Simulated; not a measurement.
Reaction (substitution at a C–C bond): `C#CCCC` + `[AlH2][SH]` → `CCC[S][AlH2]` + acetylene

Computed with an electronic-structure code on PBE0-D4/def2-TZVP structures; ΔE is electronic, products minus reactants. CCSD(T)/CBS adds triple-zeta CCSD(T) − MP2 to the extrapolated MP2 energy (def2 sets, frozen cores). This one scheme is used for every species. Functionals use def2-TZVPP. B3LYP here is the variant with VWN-RPA as its local correlation; programs differ in this. Each species was taken in one conformer, which may not be the lowest.

**Question.** Is it downhill or uphill in electronic energy at CCSD(T)/CBS, and by how much? (An estimate is asked.)

**Answer.** The calculation gave: Uphill: ΔE = +34.6 kJ/mol.

**Question.** What do these levels give: B3LYP-D4, r2SCAN, B3LYP, SCS-MP2/def2-TZVPP, HF/CBS(def2), MP2/CBS(def2)? (Best estimate.)

**Answer.** The calculation gave: B3LYP-D4 38.6, r2SCAN 42.0, B3LYP 45.5, SCS-MP2/def2-TZVPP 38.3, HF/CBS(def2) 49.4, MP2/CBS(def2) 34.5 kJ/mol.

Largest T1 diagnostic among the species: 0.013.

In def2-TZVPP, CCSD(T) changes the Hartree–Fock value by −11.9 kJ/mol (the triples alone add −3.0 kJ/mol) and MP2 changes it by −11.9 kJ/mol. The D4 term adds −6.9 kJ/mol with B3LYP and −3.8 kJ/mol with PBE0; it sums over pairs of atoms, weighted by their polarisabilities, and B3LYP, whose exchange is more repulsive, gets the larger term.

Wall times of runs on species here (4 to 14 atoms): PBE0-D4/def2-TZVPP single point (4 runs), 0.4 to 4.9 s each; B3LYP-D4/def2-TZVPP single point (4 runs), 0.45 to 8 s each; PBE0-D4/def2-TZVP vibrational analysis (3 runs), 6 s to 2.6 min each; CCSD(T)/def2-TZVPP single point (4 runs), 1.1 s to 15 min each. They ran on 2 to 4 threads of Arm Neoverse V1 (where recorded). Some hosts were shared, and the program was a development build.
